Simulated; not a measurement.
Reactions of Br2HIn, SMILES `[Br][InH][Br]`.

Calculated with an electronic-structure code (gas phase, PBE0-D4/def2-TZVP geometries, no zero-point term in ΔE). CBS: MP2 limit from def2 TZ/QZ plus the TZ coupled-cluster correction, frozen cores. This one scheme is used for every species, atoms too. Functionals use def2-TZVPP. Open shells (•) are unrestricted, without spin–orbit coupling. Spin–orbit coupling would lower the free atoms: clearly for Br; strongly for In. def2 core potentials past Kr. Bonds to Br, In are less sure, by a few kJ/mol each and by 10 to 20 or more in all where they break to atoms, as the def2 sets lack core-valence functions. Scalar relativity is left out up to krypton. One conformer a species, not always the lowest.

```json
{"reaction": "`[Br][InH][Br]` + H₂ → `[Br][InH2]` + HBr", "CCSD(T)/CBS(def2) (eV)": "1.25"}
{"reaction": "`[Br][InH][Br]` → 2 Br• + H• + In•", "CCSD(T)/CBS(def2) (eV)": "?"}
{"reaction": "`[Br][InH][Br]` + CH₃OH → `C[O][InH][Br]` + HBr", "CCSD(T)/CBS(def2) (eV)": "?"}
{"reaction": "`[Br][InH][Br]` + NH₃ → `[NH2][InH][Br]` + HBr", "CCSD(T)/CBS(def2) (eV)": "1.24"}
{"reaction": "`[Br][InH][Br]` → Br• + `[Br][InH]`•", "CCSD(T)/CBS(def2) (eV)": "3.83"}
{"reaction": "`[Br][InH][Br]` + H₂O → `[OH][InH][Br]` + HBr", "CCSD(T)/CBS(def2) (eV)": "1.13"}
{"reaction": "`[Br][InH][Br]` + `O[SiH3]` → `[SiH3][O][InH][Br]` + HBr", "CCSD(T)/CBS(def2) (eV)": "0.85"}
{"reaction": "`[Br][InH][Br]` + `CNC` → `C[N](C)[InH][Br]` + HBr", "CCSD(T)/CBS(def2) (eV)": "1.18"}
```

Fill in the missing values. (An estimate is asked.)

The calculation gave: `[Br][InH][Br]` → 2 Br• + H• + In•: +9.04 eV; `[Br][InH][Br]` + CH₃OH → `C[O][InH][Br]` + HBr: +1.06 eV.

Largest T1 diagnostic: 0.015, for `[Br][InH]`•.

Wall times of runs on species here (2 to 12 atoms): PBE0-D4/def2-TZVPP single point (15 runs), 0.05 to 4 s each on 2 to 4 threads, plus one NVIDIA H100 GPU for one of the runs; PBE0-D4/def2-TZVP vibrational analysis (15 runs), 0.15 s to 2.6 min each on 2 to 4 threads, plus one NVIDIA H100 GPU for one of the runs. They ran on various AMD EPYC, Arm Neoverse and Intel Xeon processors (where recorded). Some hosts and some GPUs were shared, so the times are rough. The program was a development build.
